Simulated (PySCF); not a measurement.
Chain-length series, n-germane amino/cyano (end groups after the name). All species are isolated molecules in the gas phase. One relaxed conformer stands for each flexible species; it need not be the lowest. Strings in code marks are SMILES.

Calculation: PBE0-D4/def2-TZVP // PBE0-D3(BJ)/def2-SVP (PySCF). 

```tsv
n	species	LUMO (eV)
2	`N#[C][GeH2][GeH2][NH2]`	-0.58
3	`N#[C][GeH2][GeH2][GeH2][NH2]`	-0.81
4	`[C](#N)[GeH2][GeH2][GeH2][GeH2][NH2]`	-1.01
5	`[GeH2]([C]#N)[GeH2][GeH2][GeH2][GeH2][NH2]`	-1.16
```

Problem. Fit the LUMO to a + b/n by least squares and give the limit of the infinite chain.

Solution. a = -1.49 eV and b = 1.88 eV, with a largest residual of 0.06 eV. The limit a is a rough one, since such series level off at large n.
